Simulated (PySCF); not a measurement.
**Correlation energy of Np (neptunium, neutral)**

[Rn] 5f3 6d2 7s2, one real determinant (an excited configuration). All numbers are calculated (PySCF 2.14, scalar relativity by spin-free X2C-1e, in cc-pVDZ-X2C (9s8p6d4f1g, 100 functions)). Frozen: [Xe] 4f14 5d10; 15 electrons correlated.

```
  level  correlation energy (mhartree)
   CCSD                        -358.46
    (T)                         -18.55
CCSD(T)                        -377.01
```

Diagnostics: T1 = 0.021, D1 = 0.0954, largest double amplitude 0.104.

Task: Is a single reference adequate?

Result: Mostly. T1 lies below 0.03, but a double amplitude of this size points to a near-degeneracy that CCSD handles and MP2 describes poorly.

The reference is one real determinant that mixes LS terms of this configuration.
